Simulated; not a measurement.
Ideal-gas functions of CH$_{5}$AlOSe (`[OH][AlH][CH2][SeH]`) at 800 K and 1 bar, from a frequency run at PBE0-D4/def2-TZVP.

Molar mass 138.99 g/mol, point group C1 (symmetry number 1), electronic degeneracy 1, moments of inertia 60.391, 305.102, 322.368 u Å². Harmonic wavenumbers (cm⁻¹, unscaled): 82, 163, 192, 262, 308, 484, 521, 552, 635, 649, 693, 744, 865, 1011, 1053, 1394, 1931, 2436, 3111, 3194, 3967.

Use S(trans) = R[1.5 ln M + 2.5 ln T − 1.1517]; rotational temperatures θ = 24.2544 K / I; S(rot) = R[ln(√π/σ · √(T³/θAθBθC)) + 1.5]; for each mode x = 1.438777 ν̃/T, S = R[x/(eˣ − 1) − ln(1 − e⁻ˣ)] and H = RT x/(eˣ − 1); 1 cm⁻¹ = 0.0119627 kJ/mol; R = 8.31446 J/(mol·K).

**Question.** By hand: the entropy, in J/(mol·K).

**Answer.** Translation 190.9. Rotation: θ = 0.4016, 0.0795, 0.0752 K, giving 125.7. Vibration, mode by mode: 24.24, 18.55, 17.20, 14.65, 13.33, 9.73, 9.15, 8.71, 7.65, 7.49, 7.00, 6.49, 5.43, 4.40, 4.15, 2.56, 1.19, 0.57, 0.20, 0.18, 0.05, in all 162.9. Electronic 0.0. Sum 479.5 J/(mol·K).

**Question.** By hand: H − E and G − E in kJ/mol, counted from the electronic energy.

**Answer.** Zero-point energy ½ × 24247 × 0.0119627 = 145.0; thermal vibration 63.5; translation, rotation and pV give 4 RT = 26.6. H − E = 235.1 kJ/mol, and G − E = 235.1 − 800 × 479.5/1000 = -148.5 kJ/mol.

Vibration gives 34 % of the entropy, 24.2 J/(mol·K) of it from the mode under 150 cm⁻¹: soft modes count most, and the harmonic formula is weakest for them. The sum counts one conformer and one mirror image; others add a mixing term.

Wall times of runs on this molecule (9 atoms): PBE0-D4/def2-TZVP relaxation, 23 s; PBE0-D4/def2-TZVP vibrational analysis, 2 min. They ran on 4 threads of Arm Neoverse V1 (where recorded). Some hosts were shared, so the times are rough. The program was a development build.
